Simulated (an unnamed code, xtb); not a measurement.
# C2H5KOSn: which of two structures lies lower

Structure X is a singlet given by its coordinates and structure Y is a singlet given by its coordinates. Both are isolated molecules in the gas phase, relaxed with B3LYP-D3(BJ)/def2-SVP.

X (Å):

```xyz
10

C     0.0476    2.5643   -1.2994
C     1.0369    2.3493   -0.1451
K    -0.7978    0.8507    2.7347
O     0.2781    2.0260    1.0104
Sn   -1.5600    3.0249    0.2155
H    -0.9912    4.7058    0.5079
H    -0.1842    1.6323   -1.8400
H     0.3393    3.3428   -2.0194
H     1.7861    1.5509   -0.3441
H     1.6133    3.2853    0.0187
```

Close contacts (Å): C1–C2 1.54, C1–Sn5 2.26, C2–O4 1.42, K3–O4 2.35, K3–Sn5 3.41, O4–Sn5 2.24, C1–H7 1.10, C1–H8 1.10, C2–H9 1.11, C2–H10 1.11, Sn5–H6 1.80.

Y (Å):

```csv
atom,x (Å),y (Å),z (Å)
C,-3.2516,0.9272,0.9059
C,-2.0691,0.8718,1.5470
K,0.0860,2.5514,-0.8050
O,-0.9229,1.3800,1.0894
Sn,0.9992,1.3010,2.1964
H,-3.3554,1.4132,-0.0710
H,-4.1428,0.4838,1.3530
H,-2.0108,0.3733,2.5285
H,0.8552,-0.4226,2.6109
H,0.3053,1.8622,3.7348
```

Close contacts (Å): C1–C2 1.35, C2–O4 1.33, K3–O4 2.45, K3–Sn5 3.38, O4–Sn5 2.22, C1–H6 1.10, C1–H7 1.09, C2–H8 1.10, Sn5–H9 1.78, Sn5–H10 1.78.

Quicker runs give these differences E(Y) − E(X): GFN2-xTB −0.102 eV; HF/STO-3G +1.170 eV (at GFN2-xTB geometries); r2SCAN-D4/def2-SVP +0.168 eV (at GFN2-xTB geometries).

Which of the two would you expect CCSD(T)/def2-SVP + ΔMP2/def2-TZVPP electronic energies to favour?

Structure X; the calculation gives E(Y) − E(X) = +0.217 eV.

Level by level:

```json
{"level": "GFN2-xTB", "geometry": "GFN2-xTB", "E(Y) − E(X) (eV)": "−0.102", "departure from the last row (eV)": "−0.319", "job, with rough time for the two": "optimisation"}
{"level": "HF/STO-3G", "geometry": "GFN2-xTB", "E(Y) − E(X) (eV)": "+1.170", "departure from the last row (eV)": "+0.954", "job, with rough time for the two": "single point, 1.3 s"}
{"level": "r2SCAN-D4/def2-SVP", "geometry": "GFN2-xTB", "E(Y) − E(X) (eV)": "+0.168", "departure from the last row (eV)": "−0.049", "job, with rough time for the two": "single point, 6.9 s"}
{"level": "B3LYP-D3(BJ)/def2-SVP", "geometry": "B3LYP-D3(BJ)/def2-SVP", "E(Y) − E(X) (eV)": "+0.012", "departure from the last row (eV)": "−0.205", "job, with rough time for the two": "optimisation, 89 s"}
{"level": "HF/def2-SVP", "geometry": "B3LYP-D3(BJ)/def2-SVP", "E(Y) − E(X) (eV)": "−0.188", "departure from the last row (eV)": "−0.404", "job, with rough time for the two": "part of the CCSD(T) run"}
{"level": "MP2/def2-SVP", "geometry": "B3LYP-D3(BJ)/def2-SVP", "E(Y) − E(X) (eV)": "+0.162", "departure from the last row (eV)": "−0.054", "job, with rough time for the two": "part of the CCSD(T) run"}
{"level": "CCSD(T)/def2-SVP", "geometry": "B3LYP-D3(BJ)/def2-SVP", "E(Y) − E(X) (eV)": "+0.065", "departure from the last row (eV)": "−0.151", "job, with rough time for the two": "single point"}
{"level": "CCSD(T)/def2-SVP + ΔMP2/def2-TZVPP", "geometry": "B3LYP-D3(BJ)/def2-SVP", "E(Y) − E(X) (eV)": "+0.217", "departure from the last row (eV)": "", "job, with rough time for the two": "single point, 74 s"}
```

GFN2-xTB, HF/def2-SVP put the two in the other order. B3LYP-D3(BJ)/def2-SVP finds them nearly level. The largest departure from CCSD(T)/def2-SVP + ΔMP2/def2-TZVPP is that of HF/STO-3G, 0.954 eV. A small imaginary or near-zero mode remains, so no thermal terms are given. The last row adds to CCSD(T) the change of the MP2 difference between the two basis sets, here +0.151 eV, a large step that makes the value less sure.

The correlated steps freeze 12 core orbitals; the filled d shell of Sn is correlated; the last core shell of K is correlated, in a basis made for valence electrons. Atoms past krypton carry core potentials in the def2 sets, other sets are all-electron and non-relativistic, and no spin–orbit term is included. Programs: unnamed code, xtb 6.7.1; the last row on 2 threads of Arm Neoverse V1 on a shared host.
